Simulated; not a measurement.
Relaxation of the cluster NbC₈⁺ with RKS PBE-D4/def2-SVP.

```sh
$ dft run in.yaml --threads 4 --pin off --events-out ev --progress --plain --max-ram 4787MiB
```

```yaml
crystal:
  periodic: [false, false, false]
  atoms:
    - {symbol: Nb, position_ang: [-3.375440, 0.243170, 0.729480]}
    - {symbol: C, position_ang: [-2.663890, 1.841180, 1.980850]}
    - {symbol: C, position_ang: [3.225330, -1.185350, -1.506100]}
    - {symbol: C, position_ang: [0.840540, -0.683140, -0.707410]}
    - {symbol: C, position_ang: [-0.369310, -0.431380, -0.308440]}
    - {symbol: C, position_ang: [2.008400, -0.927000, -1.095100]}
    - {symbol: C, position_ang: [-2.487010, 2.769460, 2.735530]}
    - {symbol: C, position_ang: [-1.551610, -0.186150, 0.080180]}
    - {symbol: C, position_ang: [4.372990, -1.440780, -1.908980]}
basis:
  gaussian: {orbitals: def2-SVP}
total_charge: 1
hamiltonian: {xc: pbe, dispersion: d4}
scf: {lower_state_search: "off"}
output: {orbitals: {seedname: orbitals}}
relax: {f_tol: 0.02, max_steps: 100}
```

Run time 8 s (4 threads of Intel Xeon on a shared host).

Positions (Å) and forces (eV/Å) at steps 1, 2, 3, 4, 5, 7 of 7:

```xyz
9
step=1 energy=-9808.5869 eV
Nb   -3.375    0.243    0.729    4.139    2.672    1.633
C    -2.664    1.841    1.981   -2.892   -9.314   -7.428
C     3.225   -1.185   -1.506   -5.518    1.224    1.934
C     0.841   -0.683   -0.707   -2.643    0.541    0.869
C    -0.369   -0.431   -0.308    2.468   -0.416   -0.733
C     2.008   -0.927   -1.095    2.957   -0.625   -0.996
C    -2.487    2.769    2.736    1.255    6.360    5.165
C    -1.552   -0.186    0.080   -4.866    0.690    1.342
C     4.373   -1.441   -1.909    5.101   -1.132   -1.787
9
step=2 energy=-9810.1200 eV
Nb   -3.248    0.365    0.813   -0.620   -1.100   -0.844
C    -2.729    1.747    1.912    0.257   -0.501   -0.451
C     3.220   -1.188   -1.508   -1.474    0.319    0.509
C     0.817   -0.683   -0.704   -1.299    0.234    0.400
C    -0.388   -0.427   -0.302    1.492   -0.201   -0.401
C     2.011   -0.933   -1.101    1.147   -0.250   -0.396
C    -2.514    2.739    2.713    0.292    1.526    1.241
C    -1.591   -0.166    0.104   -0.952    0.224    0.342
C     4.421   -1.454   -1.928    1.156   -0.251   -0.398
9
step=3 energy=-9810.2149 eV
Nb   -3.290    0.334    0.793    0.218    0.050    0.008
C    -2.703    1.742    1.903   -0.024   -0.110   -0.091
C     3.217   -1.178   -1.499   -0.273    0.055    0.090
C     0.804   -0.678   -0.698   -0.382    0.048    0.101
C    -0.397   -0.428   -0.301    0.451    0.004   -0.067
C     2.010   -0.926   -1.096    0.311   -0.071   -0.113
C    -2.458    2.754    2.718   -0.013    0.051    0.046
C    -1.620   -0.176    0.100   -0.405   -0.006    0.061
C     4.436   -1.444   -1.921    0.117   -0.021   -0.035
9
step=4 energy=-9810.2183 eV
Nb   -3.283    0.337    0.794    0.005    0.009    0.006
C    -2.701    1.744    1.904    0.051    0.038    0.023
C     3.216   -1.178   -1.499   -0.014   -0.001    0.001
C     0.802   -0.678   -0.698   -0.063   -0.015   -0.003
C    -0.395   -0.429   -0.303    0.107    0.060    0.034
C     2.011   -0.928   -1.097    0.039   -0.012   -0.019
C    -2.465    2.757    2.722   -0.034   -0.038   -0.026
C    -1.623   -0.180    0.098   -0.089   -0.046   -0.023
C     4.438   -1.444   -1.921   -0.003    0.005    0.007
9
step=5 energy=-9810.2189 eV
Nb   -3.275    0.344    0.798   -0.132    0.004    0.027
C    -2.650    1.744    1.892   -0.004   -0.059   -0.050
C     3.209   -1.176   -1.497    0.092   -0.027   -0.042
C     0.796   -0.674   -0.696    0.203   -0.022   -0.053
C    -0.395   -0.420   -0.294   -0.168   -0.057   -0.017
C     2.005   -0.927   -1.099   -0.158    0.051    0.074
C    -2.484    2.755    2.725    0.013    0.084    0.069
C    -1.641   -0.208    0.082    0.176    0.021   -0.016
C     4.436   -1.437   -1.911   -0.021    0.006    0.009
9
step=7 energy=-9810.2208 eV
Nb   -3.274    0.345    0.801    0.008    0.007    0.005
C    -2.663    1.748    1.900   -0.011   -0.009   -0.007
C     3.214   -1.181   -1.502   -0.002   -0.002   -0.003
C     0.801   -0.681   -0.701    0.003   -0.003   -0.003
C    -0.393   -0.427   -0.301   -0.014    0.006    0.007
C     2.010   -0.931   -1.102   -0.001    0.003    0.003
C    -2.506    2.762    2.733    0.002    0.013    0.012
C    -1.628   -0.192    0.090    0.010   -0.014   -0.014
C     4.440   -1.442   -1.917    0.005    0.000    0.001
```

In the def2 sets Nb takes a core potential; there is no spin–orbit coupling. The restricted singlet is unstable towards broken spin symmetry in Hartree–Fock (as tested in another run); at PBE-D4/def2-SVP this wasn't settled. The relaxation made no stability test and no search for a lower SCF solution. No other spin state of charge 1 was run. Another isomer (singlet) lies 2.89 eV lower at PBE0-D4/def2-TZVP; other spin states weren't run for this one.
